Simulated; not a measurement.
Program: an electronic-structure code. Geometries: PBE0-D4/def2-TZVP. ΔE: electronic, gas phase. CCSD(T)/CBS adds triple-zeta CCSD(T) − MP2 to the extrapolated MP2 energy (def2 sets, frozen cores). Functionals use def2-TZVPP. For Ga outer-core shells are correlated without core-valence functions, which leaves a few kJ/mol of doubt a bond. Scalar relativity is left out up to krypton. One conformer a species, not always the lowest.

`C=[CH][Ga]([F])[F]` + `N[Si](O)(F)F` → `[F][Ga]([F])[F]` + `C=C[Si](N)(O)F`  (redistribution)

`C=[CH][Ga]([F])[F]`:

Z-matrix (Å, degrees):
```
C
C 1 1.330
H 1 1.086 2 122.3
H 1 1.087 2 121.6 3 -180.0
Ga 2 1.920 1 120.4 3 0.0
H 2 1.086 1 119.9 3 180.0
F 5 1.747 2 121.7 1 -0.2
F 5 1.744 2 126.3 1 179.8
```

`N[Si](O)(F)F`:

Z-matrix (Å, degrees):
```
Si
O 1 1.619
F 1 1.581 2 104.1
N 1 1.686 2 112.4 3 125.7
F 1 1.584 2 112.9 3 -114.3
H 2 0.958 1 117.2 3 -175.6
H 4 1.006 1 121.2 2 -53.5
H 4 1.006 1 120.5 2 156.7
```

`[F][Ga]([F])[F]`:

Cartesian coordinates in Å:
```
F 0.821 0.756 1.314
Ga 0.000 0.000 0.000
F 0.697 0.018 -1.576
F -1.518 -0.774 0.263
```

`C=C[Si](N)(O)F`:

```xyz
12

C    -1.619   -0.893   -0.538
C    -1.236    0.062    0.306
Si    0.512    0.637    0.465
N     1.369    0.225   -0.944
O     1.310    0.054    1.769
F     0.459    2.204    0.760
H    -2.652   -1.224   -0.609
H    -0.909   -1.387   -1.195
H    -1.992    0.518    0.944
H     2.376    0.255   -0.943
H     0.998    0.447   -1.853
H     1.385   -0.899    1.837
```

**Question.** Is it downhill or uphill in electronic energy at CCSD(T)/CBS, and by how much? (Best estimate.)

**Answer.** The calculation gave: Uphill: ΔE = +1.10 eV.

**Question.** What do these levels give: LDA (SPW92), PBE-D4, r2SCAN0-D4, ωB97X-V, r2SCANh, MP2/CBS(def2)? (Estimate.)

**Answer.** Computed: LDA (SPW92) 1.07, PBE-D4 0.96, r2SCAN0-D4 1.06, ωB97X-V 0.99, r2SCANh 1.05, MP2/CBS(def2) 1.08 eV.

Largest T1 diagnostic among the species: 0.015.

At CCSD(T), def2-SVP lies −0.35 eV from the extrapolated value and def2-TZVPP −0.10 eV. The D4 term adds −0.04 eV with B3LYP and −0.02 eV with PBE0; it sums over pairs of atoms, weighted by their polarisabilities, and B3LYP, whose exchange is more repulsive, gets the larger term.

B3LYP here is the variant with VWN-RPA as its local correlation; programs differ in this.

Wall-clock times of runs on species here (4 to 12 atoms): PBE-D4/def2-TZVPP single point (4 runs), 0.65 to 3.5 s each; PBE0-D4/def2-TZVPP single point (4 runs), 0.7 to 4.2 s each; CCSD(T)/def2-SVP single point (4 runs), 1.1 to 15 s each; wB97X-V/def2-TZVPP single point (4 runs), 1.9 to 14 s each; CCSD(T)/def2-TZVPP single point (4 runs), 13 s to 6.5 min each; PBE0-D4/def2-TZVP vibrational analysis (4 runs), 17 s to 3.8 min each. They ran on 2 to 4 threads of Arm Neoverse V2 or Intel Xeon 6975P-C (where recorded). Some hosts were shared, and the program was a development build.
